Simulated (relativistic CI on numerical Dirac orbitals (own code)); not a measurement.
## Electric-dipole lines of Md94+

These numbers are calculated, not measured: Dirac-Coulomb-Breit CI, separate exchange-only KLI orbitals for each configuration, QED by a radiative potential, unscaled Slater integrals (own radial code, finite nucleus).

Configuration list (outside the closed core 1s2): 2s2.2p3, 2s.2p4, 2p5, 2s2.2p2.3s, 2s2.2p2.3p, 2s2.2p2.3d, 2p4.3s, 2p4.3p, 2p4.3d, 2s.2p3.3s, 2s.2p3.3p, 2s.2p3.3d, 2s2.2p2.4s, 2s2.2p2.4p, 2s2.2p2.4d, 2s2.2p2.4f. Levels of other configurations are missing.

```
λ vac (nm)                    Lower                      Upper   A (s⁻¹)  log gf  S velocity/length
   0.05012      2s2.2p3 4S°_3/2 [2]    2s2.2p2.3d 2F_5/2 [161]  3.59e+15   -0.09               1.00
   0.05013      2s2.2p3 4S°_3/2 [2]    2s2.2p2.3d 2D_3/2 [158]  5.53e+15   -0.08               0.99
   0.05014      2s2.2p3 2D°_5/2 [3]    2s2.2p2.4d 2F_7/2 [163]  8.76e+15    0.42               0.99
   0.05014      2s2.2p3 2P°_1/2 [4]    2s2.2p2.3d 2D_3/2 [177]  6.42e+15   -0.01               0.99
   0.05016      2s2.2p3 2D°_5/2 [3]    2s2.2p2.3d 2F_5/2 [161]  3.82e+15   -0.06               0.99
   0.05028      2s2.2p3 2P°_3/2 [1]     2s2.2p2.4d 2D_5/2 [55]  4.30e+15   -0.01               0.99
   0.05034      2s2.2p3 2P°_3/2 [1]     2s2.2p2.3d 2P_1/2 [54]  7.38e+15   -0.25               0.99
   0.05037      2s2.2p3 2P°_3/2 [1]     2s2.2p2.3d 2D_3/2 [53]  6.50e+15    0.00               0.99
   0.05039      2s2.2p3 2P°_3/2 [1]     2s2.2p2.3d 2D_5/2 [52]  5.23e+15    0.08               1.00
   0.05040        2s.2p4 4P_5/2 [5]    2s.2p3.3d 4F°_7/2 [200]  5.26e+15    0.21               0.99
   0.05050        2s.2p4 4P_5/2 [5]    2s.2p3.3d 4G°_7/2 [192]  2.48e+15   -0.12               0.99
   0.05362      2s2.2p3 2D°_5/2 [3]     2s.2p3.3p 2F_7/2 [104]  2.15e+15   -0.13               0.99
   0.05369      2s2.2p3 2P°_3/2 [1]      2s.2p3.3p 2D_5/2 [33]  2.20e+15   -0.24               0.99
   0.06620        2s.2p4 4P_5/2 [5]     2s.2p3.3d 2F°_7/2 [85]  1.54e+15   -0.09               1.00
   0.06636      2s2.2p3 2P°_3/2 [8]    2s2.2p2.3d 2P_3/2 [196]  6.94e+15    0.26               0.99
   0.06637      2s2.2p3 4S°_3/2 [2]     2s2.2p2.3d 2D_5/2 [66]  5.30e+15    0.32               1.00
   0.06637      2s2.2p3 2P°_3/2 [8]    2s2.2p2.3d 2D_5/2 [194]  4.86e+15    0.28               1.00
   0.06642      2s2.2p3 2D°_5/2 [3]     2s2.2p2.3d 2F_7/2 [67]  8.63e+15    0.66               1.00
   0.06643      2s2.2p3 2D°_5/2 [3]     2s2.2p2.3d 2D_5/2 [66]  1.52e+15   -0.22               0.99
   0.06645      2s2.2p3 4S°_3/2 [2]     2s2.2p2.3d 2F_5/2 [64]  1.86e+15   -0.13               1.00
   0.06645      2s2.2p3 4S°_3/2 [2]     2s2.2p2.3d 2P_3/2 [63]  3.28e+15   -0.06               0.99
   0.06647      2s2.2p3 4S°_3/2 [2]      2s.2p3.3p 4P_5/2 [62]  1.28e+15   -0.29               1.00
   0.06651      2s2.2p3 2D°_5/2 [3]     2s2.2p2.3d 2F_5/2 [64]  2.49e+15    0.00               0.99
   0.06663        2s.2p4 4P_5/2 [5]     2s.2p3.3d 4D°_7/2 [82]  7.31e+15    0.59               1.00
   0.06663      2s2.2p3 2P°_3/2 [1]     2s2.2p2.3d 2D_5/2 [18]  5.42e+15    0.34               1.00
   0.06665        2s.2p4 4P_5/2 [5]     2s.2p3.3d 2D°_5/2 [81]  4.10e+15    0.21               0.99
   0.06668      2s2.2p3 2P°_1/2 [4]     2s2.2p2.3d 2P_1/2 [69]  5.40e+15   -0.14               0.99
   0.06669      2s2.2p3 2P°_1/2 [4]     2s2.2p2.3d 2D_3/2 [68]  5.32e+15    0.15               0.99
   0.06672        2s.2p4 2S_1/2 [6]     2s.2p3.3d 2P°_3/2 [87]  3.64e+15   -0.01               0.99
   0.06674        2s.2p4 2P_3/2 [7]     2s.2p3.3d 2D°_5/2 [86]  7.69e+15    0.49               1.00
   0.17373      2s2.2p3 2D°_5/2 [3]         2s.2p4 2D_3/2 [12]  4.42e+14   -0.10               0.99
   0.17452      2s2.2p3 2P°_3/2 [1]          2s.2p4 2P_3/2 [7]  5.40e+14   -0.01               1.02
   0.17581   2s2.2p2.3d 2D_5/2 [18]     2s.2p3.3d 2F°_7/2 [85]  3.90e+14    0.16               1.04
   0.17604        2s.2p4 2P_3/2 [7]           2p5 2P°_3/2 [13]  5.29e+14   -0.01               1.00
   0.17679      2s2.2p3 2D°_5/2 [3]         2s.2p4 2D_5/2 [10]  2.48e+14   -0.16               1.01
   0.18721  2s2.2p2.3p 2F°_7/2 [43]    2s2.2p2.4d 2G_9/2 [153]  5.58e+14    0.47               1.00
   0.18785  2s2.2p2.3p 2P°_3/2 [16]     2s2.2p2.4d 2D_5/2 [55]  5.28e+14    0.22               1.00
   0.19062   2s2.2p2.3d 4F_5/2 [48]   2s2.2p2.4f 4G°_7/2 [157]  7.70e+14    0.53               0.99
   0.19065   2s2.2p2.3d 2G_7/2 [50]   2s2.2p2.4f 2H°_9/2 [166]  1.10e+15    0.78               1.00
   0.19102   2s2.2p2.3d 2D_3/2 [17]    2s2.2p2.4f 2F°_5/2 [56]  1.07e+15    0.55               0.99
   0.20062   2s2.2p2.3d 2G_9/2 [61]  2s2.2p2.4f 2H°_11/2 [174]  1.12e+15    0.91               1.00
   0.20086   2s2.2p2.3d 4D_7/2 [60]   2s2.2p2.4f 4G°_9/2 [170]  8.20e+14    0.70               1.00
   0.20166   2s2.2p2.3d 2D_5/2 [18]    2s2.2p2.4f 2F°_7/2 [57]  1.10e+15    0.73               0.99
   0.20187   2s2.2p2.3d 2F_7/2 [67]   2s2.2p2.4f 2G°_9/2 [172]  8.55e+14    0.72               1.00
   0.60634   2s2.2p2.3s 2D_5/2 [22]    2s2.2p2.3p 2F°_7/2 [43]  4.15e+13    0.26               1.04
```

Terms are leading LS components. Brackets give the number of a level in order of energy, since labels repeat. The list gives strong lines, with weight on those to low levels, among the lowest 200 of 359 levels, so that lines to higher ones, which can be the strongest, are missing. Levels whose partners in the same complex of configurations lie outside the list can be far off, and so can their lines. Rates are taken at the computed energies, electric ones in the length gauge. A velocity-to-length ratio far from 1 marks an uncertain rate.

At this charge energies of transitions that change n are usually good to better than 1 %, and those within a shell (Δn = 0) to a few per cent.

LS names give the leading component of a level, which can be under half, so a name can repeat, a term be missing and a line seem to break the LS rules.

The run behind this took 0.73 s of wall time on one thread (processor not recorded).
